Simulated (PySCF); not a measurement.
**Radial density of Po²⁺ (polonium, charge +2)**

MN15, [Xe] 4f14 5d10 6s1 6p3, high-spin 5S determinant (an excited configuration). All numbers are calculated (PySCF 2.14, the spin-free X2C one-electron Hamiltonian (Gaussian nucleus), in x2c-QZVPPall (16s10p9d6f1g, 142 functions)).

```
r (bohr)  4πr²ρ (e/bohr)  4πr²(ρα − ρβ)
  0.0172           105.7         0.0233
  0.0289           123.0         0.0554
  0.0486           160.1         0.0345
  0.0817           125.7        -0.0077
   0.137           150.4         0.1018
   0.231           87.39         0.0633
   0.389           95.21         0.0570
   0.654           33.41         0.4894
    1.10           18.49        -0.0159
    1.85           4.678         2.3464
    3.11          0.9621         0.9254
    5.24         0.02172         0.0217
```

Densities and radii are taken from the X2C orbitals without a picture-change correction, which distorts them close to the nucleus.

Spin-orbit coupling, which splits the p, d and f shells strongly at this Z, is absent. Spin-orbit coupling is strong in this species (close to jj coupling), so the high-spin LS determinant is a model state, not a physical level.

(1) Where is the radial spin density 4πr²(ρα − ρβ) most negative, and why is it negative at all?

Results:

(1) Around r = 1.10 bohr, down to -0.0159 e/bohr: exchange with the open shell polarises the paired shells in an unrestricted calculation.
